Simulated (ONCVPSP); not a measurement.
**Which change was made? (Es, ONCV)**

* Element: einsteinium (Es)
* Generator: ONCVPSP 4.0.1
* Type: optimised norm-conserving Vanderbilt (ONCV)
* Functional: PBE
* Relativity: scalar-relativistic
* Frozen core: [Xe] 4f14 5d10
* Valence charge: 21
* Reference configuration: 5f11 6s2 6p6 7s1 7p1
* Partial waves: 6s+7s: rc 2.45 bohr, ncon 3, nbas 8, qcut 4.8 1/bohr, 2 projectors; 6p+7p: rc 2.30 bohr, ncon 4, nbas 8, qcut 4.6 1/bohr, 2 projectors; d scattering state at 0.07 Ha: rc 2.40 bohr, ncon 4, nbas 9, qcut 4.1 1/bohr, 2 projectors, debl 2.2 Ha; 5f: rc 1.60 bohr, ncon 3, nbas 8, qcut 12.8 1/bohr, 2 projectors, debl 3.2 Ha
* Local potential: polynomial inside 1.00 bohr (lpopt 5, dvloc0 3 Ha)
* Core correction: Teter function, fcfact 2.25, rcfact 1.25

In the d channel the program set the typed energies aside and used 0.050, 2.250 Ha.

Cutoffs, loose and tight: the cutoffs (Ha) at which the residual kinetic energy of the hardest occupied pseudo-wave falls to 1 and 0.1 mHa per electron. They do not see the model core or the augmentation charge, which bear on the density cutoff. Test errors are all-electron minus pseudo excitation energies from the reference, over the configurations 5f11 6s2 6p6 7s2 7p0; 5f11 6s2 6p6 7s1 7p0; 5f11 6s2 6p6 7s0 7p0; 5f11 6s2 6p6 7s1.5 7p0; variants that change the core or the reference have their own tests.

The base gives: outcome: generated, projector energies reset by the program; cutoff, loose: 55 Ha; cutoff, tight: 63 Ha; bound ghosts: s, p; GHOST(+) flags above zero: d; largest test error (meV): -10.

Task: After one change the result is: outcome: generated, projector energies reset by the program; cutoff, loose: 60 Ha; cutoff, tight: 67 Ha; bound ghosts: s, p, f; GHOST(+) flags above zero: d; largest test error (meV): -10. Which change was it?
A. all radii but the core radius scaled by about 0.88 (s 2.16, p 2.04, d 2.12, f 1.42 bohr); local potential polynomial inside 0.88 bohr (lpopt 5, dvloc0 3 Ha)
B. all radii but the core radius scaled by about 1.10 (s 2.70, p 2.52, d 2.64, f 1.76 bohr); local potential polynomial inside 1.10 bohr (lpopt 5, dvloc0 3 Ha)
C. all radii but the core radius scaled by about 1.31 (s 3.20, p 3.00, d 3.14, f 2.10 bohr); local potential polynomial inside 1.30 bohr (lpopt 5, dvloc0 3 Ha)

Result: A. The others give: all radii but the core radius scaled by about 1.10 (s 2.70, p 2.52, d 2.64, f 1.76 bohr); local potential polynomial inside 1.10 bohr (lpopt 5, dvloc0 3 Ha) → outcome: generated, projector energies reset by the program; cutoff, loose: 50 Ha; cutoff, tight: 57 Ha; bound ghosts: s; GHOST(+) flags above zero: p, d; largest test error (meV): -10 | all radii but the core radius scaled by about 1.31 (s 3.20, p 3.00, d 3.14, f 2.10 bohr); local potential polynomial inside 1.30 bohr (lpopt 5, dvloc0 3 Ha) → outcome: generated, projector energies reset by the program; cutoff, loose: 43 Ha; cutoff, tight: 49 Ha; bound ghosts: s; GHOST(+) flags above zero: p, d; largest test error (meV): -11.

Time and hardware: 4 timed runs behind this took 8.2 to 9.4 s of wall time each, on one thread (processor not recorded).
